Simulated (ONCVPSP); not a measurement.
## Ra (Z = 88): excitation energies, all-electron against ONCV

Ra (Z = 88), optimised norm-conserving Vanderbilt (ONCV), made with ONCVPSP 4.0.1 (LDA (Perdew-Zunger), scalar-relativistic). Core [Xe] 4f14 5d10, reference 6s2 6p6 7s2. Waves: 6s+7s: rc 2.95 bohr, ncon 5, nbas 9, qcut 4.5 1/bohr, 2 projectors; 6p: rc 2.10 bohr, ncon 3, nbas 7, qcut 4.5 1/bohr, 2 projectors, debl 3.1 Ha; d scattering state at 0.13 Ha: rc 3.05 bohr, ncon 4, nbas 8, qcut 3.7 1/bohr, 2 projectors, debl 1.1 Ha. Local part: polynomial inside 1.65 bohr (lpopt 5, dvloc0 0 Ha). Core correction: Teter function, fcfact 5.75, rcfact 1.55.

In the d channel the program set the typed energies aside and used 0.050, 1.150 Ha.

Energies are relative to the spin-unpolarised reference configuration 6s2 6p6 7s2; without spin polarisation the order of configurations can differ from experiment.

```tsv
valence configuration	charge	ΔE all-electron (eV)	error AE − PS (meV)
6s2 6p6 7s1	+1	5.646	-1.8
6s2 6p6 7s0	+2	16.002	-9.9
6s2 6p6 6d0.5 7s1.5	0	0.999	-2.6
```

**Question.** What are ΔE and the potential's error for 6s2 6p6 7s1.5?

**Answer.** ΔE = 2.255 eV all-electron; the error (AE − PS) is -0.5 meV.

Note: ghosts flagged at negative energy: s at -12.2 eV; GHOST(+) flagged for p at 109.8 eV. A true bound ghost makes a file unfit for plane-wave use.

The ONCVPSP run behind this took 4.4 s of wall time on one thread (processor not recorded).
